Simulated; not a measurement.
Reactions of GeH8N2O2Si (`[NH2][GeH2][Si](N)(O)O`).

Calculated with an electronic-structure code (gas phase, PBE0-D4/def2-TZVP geometries, no zero-point term in ΔE). CCSD(T)/CBS adds triple-zeta CCSD(T) − MP2 to the extrapolated MP2 energy (def2 sets, frozen cores). This one scheme is used for every species. For Ge outer-core shells are correlated without core-valence functions, which leaves a few kJ/mol of doubt a bond. Scalar relativity is left out up to krypton. Each species was taken in one conformer, which may not be the lowest.

| reaction | CCSD(T)/CBS(def2) (kJ/mol) |
| --- | --- |
| `[NH2][GeH2][Si](N)(O)O` + `O=CB(O)O` → `[NH2][GeH2][B](O)O` + `N[Si](O)(O)C=O` | ? |
| `[NH2][GeH2][Si](N)(O)O` + `[NH2][GeH2][O][SiH](N)F` → `[NH2][GeH2][O][GeH2][NH2]` + `N[SiH](F)[Si](N)(O)O` | 101 |
| `[NH2][GeH2][Si](N)(O)O` + `C=C` → `C=C[Si](N)(O)O` + `[NH2][GeH3]` | -3 |
| `[NH2][GeH2][Si](N)(O)O` + `N[SiH](O)F` → `[NH2][GeH2][O][SiH](N)F` + `N[SiH](O)O` | -60 |
| `[NH2][GeH2][Si](N)(O)O` + `[NH2][GeH2][NH2]` → `[NH2][GeH2][NH][GeH2][NH2]` + `N[SiH](O)O` | -28 |

(1) Fill in the missing values. (An estimate is asked.)

Largest T1 diagnostic: 0.015, for `O=CB(O)O`.

## Answers

(1) Computed: `[NH2][GeH2][Si](N)(O)O` + `O=CB(O)O` → `[NH2][GeH2][B](O)O` + `N[Si](O)(O)C=O`: +34.7 kJ/mol.

Wall times of runs on species here: PBE0-D4/def2-TZVP vibrational analysis (8 runs), 12 s to 3.9 min each. They ran on 2 to 4 threads of various AMD EPYC and Intel Xeon processors (where recorded). Some shared hosts; development build.
